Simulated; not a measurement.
One geometry of mer-MoCl3(NCMe)3 (C6H9Cl3MoN3), several levels of theory.

```yaml
crystal:
  periodic: [false, false, false]
  atoms:
    - {symbol: C, position_ang: [-2.411277, 0.013218, -0.000229]}
    - {symbol: C, position_ang: [-3.860845, 0.022951, 0.007361]}
    - {symbol: C, position_ang: [1.076632, 3.235721, 0.020043]}
    - {symbol: C, position_ang: [1.321473, 4.663490, 0.021686]}
    - {symbol: C, position_ang: [1.047866, -3.248588, -0.021040]}
    - {symbol: C, position_ang: [1.281675, -4.678126, -0.036231]}
    - {symbol: Cl, position_ang: [0.692049, -0.020599, 2.408488]}
    - {symbol: Cl, position_ang: [0.724023, 0.010788, -2.397540]}
    - {symbol: Cl, position_ang: [3.218439, -0.017035, 0.022681]}
    - {symbol: Mo, position_ang: [0.849019, -0.005572, 0.006271]}
    - {symbol: N, position_ang: [-1.237460, 0.005594, -0.002838]}
    - {symbol: N, position_ang: [0.916878, 2.076663, 0.017409]}
    - {symbol: N, position_ang: [0.897437, -2.088335, -0.009552]}
    - {symbol: H, position_ang: [-4.249030, 0.063121, 1.046107]}
    - {symbol: H, position_ang: [-4.255614, -0.891431, -0.481296]}
    - {symbol: H, position_ang: [-4.244665, 0.903618, -0.547513]}
    - {symbol: H, position_ang: [2.413882, 4.851321, 0.064707]}
    - {symbol: H, position_ang: [0.846906, 5.141642, 0.902359]}
    - {symbol: H, position_ang: [0.919978, 5.130131, -0.900596]}
    - {symbol: H, position_ang: [2.371526, -4.875259, 0.025919]}
    - {symbol: H, position_ang: [0.895381, -5.127513, -0.973456]}
    - {symbol: H, position_ang: [0.785737, -5.165800, 0.827271]}
basis:
  gaussian: {orbitals: def2-SVP, initial_orbitals: start.molden}
magnetization: {spin_polarized: true, initial_magnetization: 3}
hamiltonian: {xc: pbe0, dispersion: d4}
scf: {omitted_lower_state_checks: [starts]}
output: {orbitals: {seedname: orbitals}}
```

The file start.molden holds the orbitals of an earlier run on this structure, at another level or in another basis.

```sh
$ dft run in.yaml --threads 2 --pin off --events-out ev --progress --plain --max-ram 32768MiB --backend cuda --devices 0, --max-vram 18GiB
```

It prints (some lines left out):

```
Functional definition: PBE0
2577 factors; integrals over basis functions are off by at most 1.2e-3 eV
mean field evaluation 1: about -50220.5259 eV, gradient 8.6e0 eV
mean field evaluation 2: about -50220.7976 eV, gradient 2.4e-1 eV
mean field evaluation 4: about -50221.4839 eV, gradient 5.9e-3 eV
mean field -50221.48397191 eV, -1845.6054946231 hartree, gradient 6.9e-5 eV, S^2 3.774346; 0 other end points of the search recorded, 0 dependent functions left out
reference -50221.48403904 eV, -1845.6054970900 hartree; 67, 64 occupied and 189, 192 virtual orbitals, 2577 factors
Total energy: -50222.16751825 eV, -1845.6306144880 hartree
Checks for a lower state left out: starts
```

Run time 5.5 s (2 threads of AMD EPYC 7R13 on a shared host and a share (18 GiB) of an NVIDIA H100 80GB HBM3), peak host memory 0.93 GiB.

The first input with `gaussian: {orbitals: def2-TZVP, fitting: {mean_field: def2-universal-jkfit}, initial_orbitals: start.molden}` (abridged; 21 s):

```
Functional definition: PBE0
mean field -50246.79154741 eV, -1846.5355308687 hartree, gradient 2.1e-5 eV, S^2 3.774248
Total energy: -50247.47508894 eV, -1846.5606505568 hartree
Checks for a lower state left out: starts
```

First input, but with `gaussian: {orbitals: def2-TZVP, initial_orbitals: start.molden}`, `hamiltonian: {xc: pbe}`, `correlation: {method: rpa}` and without the key `output` (abridged; 8.6 s):

```
Functional definition: PBE
mean field -50244.55461201 eV, -1846.4533250090 hartree, gradient 3.2e-6 eV, S^2 3.764047
24 core orbitals not correlated: weight in the atoms' cores, before any rotation towards them, 1.000 or more for the frozen orbitals, at most 0.000 for the correlated occupied ones
Total energy: -50230.96842282 eV, -1845.9540417653 hartree
Checks for a lower state left out: starts
```

First input, but with `gaussian: {orbitals: def2-TZVP, fitting: {mean_field: def2-universal-jkfit}, initial_orbitals: start.molden}`, `hamiltonian: {xc: {name: wB97M-V}}` (abridged; 8.5 s):

```
Functional definition: wB97M-V
mean field -50264.12369260 eV, -1847.1724754562 hartree, gradient 2.0e-5 eV, S^2 3.771336
Total energy: -50264.12379546 eV, -1847.1724792364 hartree
Checks for a lower state left out: starts
```

The first input with `hamiltonian: {xc: pbe, dispersion: d4}` (abridged; 4.2 s):

```
Functional definition: PBE
mean field -50219.01052647 eV, -1845.5145971799 hartree, gradient 2.0e-5 eV, S^2 3.763711
Total energy: -50219.78928477 eV, -1845.5432160195 hartree
Checks for a lower state left out: starts
```

As the first input, with `gaussian: {orbitals: def2-TZVP, initial_orbitals: start.molden}`, `correlation: {method: mp2}` and without the key `hamiltonian` (abridged; 12 s):

```
Functional definition: HF
mean field -50129.90433790 eV, -1842.2400051482 hartree, gradient 3.0e-6 eV, S^2 4.007752
24 core orbitals not correlated: weight in the atoms' cores, before any rotation towards them, 1.000 or more for the frozen orbitals, at most 0.000 for the correlated occupied ones
second order -66.83730615 eV of doubles, -0.00000000 eV of singles
Total energy: -50196.74164405 eV, -1844.6962308452 hartree
Checks for a lower state left out: starts
```

The first input with `gaussian: {orbitals: def2-TZVP, fitting: {mean_field: def2-universal-jkfit}, initial_orbitals: start.molden}`, `hamiltonian: {xc: r2scan, dispersion: d4}` (abridged; 22 s):

```
Functional definition: r2SCAN
mean field -50265.21546893 eV, -1847.2125974963 hartree, gradient 2.7e-5 eV, S^2 3.774737
Total energy: -50265.43884393 eV, -1847.2208063762 hartree
Checks for a lower state left out: starts
```

Geometry: PBE-D4/def2-SVP.

In the def2 sets Mo takes a core potential; there is no spin–orbit coupling. Correlated methods freeze 24 core orbitals; core or outer-core shells of Mo are correlated, in sets that lack core-valence functions. Single mean-field runs in def2-TZVP are fitted with def2-universal-jkfit. At MP2/def2-TZVP the charge 0 quartet is spin-contaminated (final ⟨S²⟩ up to 4.01, 3.75 for a pure state).
